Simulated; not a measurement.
Consider the cleavage of the Si–B bond: `C[SiH2]BBr` + `NCF` → `C[SiH2]NCF` + `BBr`.

Program: an electronic-structure code. Geometries: PBE0-D4/def2-TZVP. ΔE: electronic, gas phase. CCSD(T)/CBS is the MP2 limit (def2-TZVPP, def2-QZVPP) plus CCSD(T) − MP2 in def2-TZVPP, frozen cores. DFT in def2-TZVPP. For Br outer-core shells are correlated without core-valence functions, which leaves a few kJ/mol of doubt a bond. Scalar relativity is left out up to krypton. One conformer a species, not always the lowest.

`C[SiH2]BBr`:

Cartesian coordinates in Å:
```
C -0.553 -1.377 0.055
Si -0.378 0.426 0.525
B 1.033 1.409 -0.519
Br 2.062 0.514 -1.848
H -0.816 -1.476 -1.001
H -1.331 -1.862 0.649
H 0.386 -1.910 0.217
H -0.035 0.562 1.973
H -1.668 1.151 0.322
H 1.300 2.563 -0.373
```

`NCF`:

Z-matrix (Å, degrees):
```
C
F 1 1.406
N 1 1.402 2 113.7
H 1 1.092 2 106.1 3 121.3
H 1 1.092 2 106.1 3 -121.3
H 3 1.010 1 112.8 2 62.5
H 3 1.010 1 112.8 2 -62.5
```

`C[SiH2]NCF`:

Cartesian coordinates in Å:
```
C 1.764 -0.026 0.302
Si 0.134 -0.645 0.957
N -1.160 0.272 0.242
C -1.228 0.609 -1.117
F -1.570 -0.480 -1.936
H 1.872 -0.233 -0.766
H 1.877 1.048 0.462
H 2.581 -0.536 0.818
H 0.034 -2.111 0.705
H 0.010 -0.437 2.425
H -2.065 0.212 0.686
H -1.991 1.370 -1.300
H -0.258 0.959 -1.477
```

`BBr`:

Cartesian coordinates in Å:
```
B 0.024 0.094 -0.170
Br -0.209 -0.815 1.472
H 0.949 0.834 -0.268
H -0.764 -0.113 -1.035
```

CCSD(T)/CBS gives -14.2 kcal/mol.

Question: Another level gave -14.9 kcal/mol. Which?
A. r2SCAN/def2-TZVPP
B. MP2/def2-TZVPP
C. B2PLYP/def2-TZVPP
D. HF/def2-TZVPP

Answer: C. B2PLYP -14.9, r2SCAN -13.0, MP2/def2-TZVPP -16.0, HF/def2-TZVPP -17.3 kcal/mol.

Largest T1 diagnostic among the species: 0.011.

From PBE to PBE0 (25 % exact exchange), in def2-TZVPP and without D4, ΔE moves by −1.4 kcal/mol. In def2-TZVPP, CCSD(T) changes the Hartree–Fock value by +3.0 kcal/mol (the triples alone add +0.4 kcal/mol) and MP2 changes it by +1.3 kcal/mol.

CCSD(T)/CBS has its own doubt, a few kJ/mol and more with outer-core shells, so smaller differences from it don't rank the levels.

Wall times of runs on species here (4 to 13 atoms): PBE0-D4/def2-TZVPP single point (4 runs), 1.1 to 3.6 s each on 2 to 4 threads; MP2/def2-QZVPP single point (3 runs), 6 to 41 s each on 2 to 4 threads; PBE0-D4/def2-TZVP relaxation (4 runs), 7 to 48 s each on 2 to 4 threads; PBE0-D4/def2-TZVP vibrational analysis (2 runs), 18 to 32 s each on 2 threads; CCSD(T)/def2-TZVPP single point (4 runs), 4.1 s to 4.9 min each on 2 to 4 threads; CCSD(T)/def2-QZVPP single point, 42 s on 2 threads. They ran on various Arm Neoverse and Intel Xeon processors (where recorded). Some hosts were shared with other jobs. The program was a development build.
